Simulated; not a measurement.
The same group exchange along the group F, Cl, Br, I.

Calculated with an electronic-structure code (gas phase, PBE0-D4/def2-TZVP geometries, no zero-point term in ΔE). CCSD(T)/CBS adds triple-zeta CCSD(T) − MP2 to the extrapolated MP2 energy (def2 sets, frozen cores). This one scheme is used for every species. DFT in def2-TZVPP. def2 core potentials past Kr. For Br, I outer-core shells are correlated without core-valence functions, which leaves a few kJ/mol of doubt a bond. Scalar relativity is left out up to krypton. Each species was taken in one conformer, which may not be the lowest.

```tsv
reaction	ωB97M-V (kcal/mol)	PBE0-D4 (kcal/mol)	CCSD(T)/CBS(def2) (kcal/mol)
`CCCF` + `C1CCCCC1` → `CCCC1CCCCC1` + H–F	-13.1	-13.9	-16.4
`CCCCl` + `C1CCCCC1` → `CCCC1CCCCC1` + HCl	-9.3	-9.0	-10.1
`CCCBr` + `C1CCCCC1` → `CCCC1CCCCC1` + HBr	-7.6	-7.3	-7.7
`CCCI` + `C1CCCCC1` → `CCCC1CCCCC1` + HI	-6.2	-5.6	-4.7
```

Largest T1 diagnostic: 0.010, for `CCCF`.

Wall times of runs on species here: CCSD(T)/def2-TZVPP single point (10 runs), 0.25 s to 7.6 min each. They ran on 2 to 4 threads of various AMD EPYC, Arm Neoverse and Intel Xeon processors (where recorded), plus one NVIDIA H100 GPU for 2 of the runs. Some shared hosts and GPUs; development build.
